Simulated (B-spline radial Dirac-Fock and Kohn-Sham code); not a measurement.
Model: Dirac-Fock ΔSCF + Breit + QED. Program: a radial B-spline solver. Free neutral atoms.

Question: Order these X-ray lines by photon energy, lowest first.
A. Xe Lβ7
B. Nb Lα1
C. Hg Mβ
D. Cd Lα2
E. At Mα2
F. Cf Mγ

Answer: B (2167.4 eV), C (2284.9 eV), E (2576.5 eV), D (3127.8 eV), F (4189.9 eV), A (4760.7 eV).

Values without a named source are computed, but for edge energies of neutral atoms, which are taken from tables.
